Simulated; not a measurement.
The same redistribution along the group F, Cl, Br.

Isolated molecules relaxed with PBE0-D4/def2-TZVP; ΔE leaves out vibrations. CCSD(T)/CBS adds triple-zeta CCSD(T) − MP2 to the extrapolated MP2 energy (def2 sets, frozen cores). Functionals use def2-TZVPP. For Br, Ge outer-core shells are correlated without core-valence functions, which leaves a few kJ/mol of doubt a bond. Scalar relativity is left out up to krypton. One conformer a species, not always the lowest.

| reaction | ωB97M-V (eV) |
| --- | --- |
| `[BH2][GeH2][F]` + `C[CH2][ZnH]` → `[F][GeH3]` + `BC[CH2][ZnH]` | -0.17 |
| `[BH2][GeH2][Cl]` + `C[CH2][ZnH]` → `[Cl][GeH3]` + `BC[CH2][ZnH]` | -0.16 |
| `[BH2][GeH2][Br]` + `C[CH2][ZnH]` → `[GeH3][Br]` + `BC[CH2][ZnH]` | -0.15 |

Give the CCSD(T)/CBS values in the same order. (An estimate is asked.)

Computed: -0.10, -0.08, -0.07 eV.

Largest T1 diagnostic: 0.014, for `BC[CH2][ZnH]`.

Wall-clock times of runs on species here: PBE0-D4/def2-TZVP vibrational analysis (7 runs), 14 s to 2.1 min each. They ran on 2 to 4 threads of Arm Neoverse V1 or Arm Neoverse V2 (where recorded). Some shared hosts; development build.
